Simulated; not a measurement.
The polonium ion Po4+, 80 electrons, occupied as [Hg].

Method: scalar-relativistic Kohn-Sham, r2SCAN, spin-polarised, spherical densities, finite nucleus; meta-GGA in the generalised Kohn-Sham scheme; Fermi nuclear charge, rms radius 5.5628 fm; computed with a radial shooting solver on a logarithmic mesh with Libxc functionals.

Energy parts (eV):
total: -603681.87
kinetic: 686717.93
electron-nucleus: -1507110.65
Hartree: 227654.50
exchange-correlation: -10943.65

Orbitals (lengths in bohr, moments of r in powers of bohr):
orbital  occ.  eigenvalue (eV)      <r>      <r^2>
1s          2        -93364.65  0.01554  0.0003357
2s          2        -16916.44  0.06538   0.005074
2p          6        -14437.38  0.05968   0.004360
3s          2        -4149.276   0.1686    0.03253
3p          6        -3440.567   0.1710    0.03392
3d         10        -2737.211   0.1552    0.02816
4s          2        -1003.901   0.3700     0.1544
4p          6        -770.7734   0.3950     0.1772
4d         10        -506.0511   0.4141     0.1977
4f         14        -216.0024   0.4290     0.2190
5s          2        -215.7196   0.8118     0.7375
5p          6        -149.4170   0.9210     0.9545
5d         10         -74.3635    1.155      1.526
6s          2         -53.9658    1.877      3.922

The highest occupied level is 6s at -53.966 eV. The density falls to 0.001 e/bohr^3 at r = 3.27 bohr.

The calculation behind this took 0.27 s of wall time on one thread (processor not recorded).
